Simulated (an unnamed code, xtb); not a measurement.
# Two structures of CH3FSi2

Structure I is a singlet given by its coordinates and structure II is a singlet given by its coordinates. Both are isolated molecules in the gas phase, relaxed with PBE0-D3(BJ)/def2-SVP.

I (Å):

```tsv
atom	x (Å)	y (Å)	z (Å)
C	0.6289	-0.6650	-0.5261
F	2.3718	-2.3741	1.1426
Si	1.2473	-1.2051	1.0412
Si	-0.8869	-1.5168	-0.2505
H	-0.1448	-1.9246	1.3705
H	1.4941	-0.3361	2.2164
H	1.0094	-0.0746	-1.3592
```

Close contacts (Å): C1–Si3 1.77, C1–Si4 1.76, F2–Si3 1.63, Si3–Si4 2.51, C1–H7 1.09, Si3–H5 1.60, Si3–H6 1.48, Si4–H5 1.83.

II (Å):

```
atom    x (Å)    y (Å)    z (Å)
   C  -1.4750   0.1426  -1.2255
   F  -3.8184  -0.9458  -1.3774
  Si  -2.9439  -0.1154  -0.1960
  Si  -1.9080  -0.6131  -2.7241
   H  -3.7741   1.0628   0.1882
   H  -2.8529  -1.0310   0.9780
   H  -0.5503   0.6556  -0.9441
```

Close contacts (Å): C1–Si3 1.81, C1–Si4 1.73, F2–Si3 1.69, Si3–Si4 2.78, C1–H7 1.09, Si3–H5 1.49, Si3–H6 1.49.

Problem. Estimate which is lower in electronic energy at CCSD(T)/def2-TZVP, and by roughly how much.

Solution. The CCSD(T)/def2-TZVP calculation puts structure I lower, by 4.2 kcal/mol.

How the difference moves with the method:

| level | geometry | E(II) − E(I) (kcal/mol) | departure from the last row (kcal/mol) | job, with rough time for the two |
| --- | --- | --- | --- | --- |
| PBE0-D3(BJ)/def2-SVP | PBE0-D3(BJ)/def2-SVP | +3.8 | −0.5 | optimisation, 51 s |
| HF/def2-TZVP | PBE0-D3(BJ)/def2-SVP | −0.3 | −4.5 | part of the CCSD(T) run |
| MP2/def2-TZVP | PBE0-D3(BJ)/def2-SVP | +5.0 | +0.8 | part of the CCSD(T) run |
| CCSD(T)/def2-TZVP | PBE0-D3(BJ)/def2-SVP | +4.2 |  | single point, 48 s |

HF/def2-TZVP finds them nearly level. The largest departure from CCSD(T)/def2-TZVP is that of HF/def2-TZVP, 4.5 kcal/mol. Levels run at GFN2-xTB geometries aren't shown.

With harmonic frequencies from PBE0-D3(BJ)/def2-SVP (ideal gas, rigid rotor, one conformer each, 298.15 K, 1 atm): on the last row, ΔE + ΔZPE = +3.8, ΔH = +4.0, ΔG = +3.2 kcal/mol.

The correlated steps freeze 12 core orbitals. Mirror images aren't counted in ΔG. Codes used: unnamed code; the last row on 2 threads of Arm Neoverse V1 on a shared host.
